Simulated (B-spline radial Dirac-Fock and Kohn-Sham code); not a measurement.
Kohn-Sham estimates against Dirac-Fock for the levels of Es⁵⁸⁺

System: Es⁵⁸⁺ in the configuration [Kr] 4d5.

The density-functional columns are spherical, spin-unpolarised Dirac-Kohn-Sham results without Breit or QED terms: −ε is minus the orbital energy of the initial state and ΔSCF the difference of two total energies. The reference in the last column comes from Dirac-Fock (average of configuration) total-energy differences with a finite nucleus, the Breit interaction including its frequency dependence, and self-energy and vacuum-polarisation corrections. All numbers are from a radial finite-basis atomic code, in eV; a selection of levels is shown. The Kohn-Sham columns are given as differences from the reference. For the 1s level of heavy atoms much of the gap between ΔSCF and the reference is the Breit and QED part, -958.9 eV here; for other levels the error of the functional can be larger.

```csv
level,LDA −ε − DF,LDA ΔSCF − DF,Dirac-Fock
K (1s),+52.1,+964.6,141687.1
L1 (2s),-217.4,-9.7,30075.4
L2 (2p1/2),-128.6,+135.6,29151.8
L3 (2p3/2),-189.9,+13.7,23665.0
M1 (3s),-146.6,-63.0,10165.3
M2 (3p1/2),-116.5,-27.1,9754.8
M3 (3p3/2),-117.0,-39.1,8419.4
M4 (3d3/2),-86.7,+3.6,7800.9
M5 (3d5/2),-90.6,-3.8,7543.6
N1 (4s),-64.6,-20.9,4688.6
N2 (4p1/2),-43.4,+1.1,4495.0
N3 (4p3/2),-46.9,-6.7,4056.3
"N4,5 (4d)",-36.1,+5.5,3731.5
```

Values without a named source are computed, but for edge energies of neutral atoms, which are taken from tables.
